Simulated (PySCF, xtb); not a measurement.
Sn(H)2(Cl)(OMe) (CH5ClOSn), SMILES C[O][SnH2][Cl].

GFN2-xTB (xtb 6.7.1) at its own geometry gives an orbital gap of 4.35 eV and a dipole moment of 1.40 D.

Coordinates come from a PBE0-D3(BJ)/def2-SVP optimisation. The def2 effective core potentials stand for the cores of Sn; spin–orbit coupling is left out. The values are those of a single conformer.

Task: What does PySCF with r2SCAN/def2-TZVP give? (Estimate from the structure and the level; the computed values follow.)

Result: gap 5.03 eV (levels -6.69 and -1.66 eV), dipole 2.01 D.
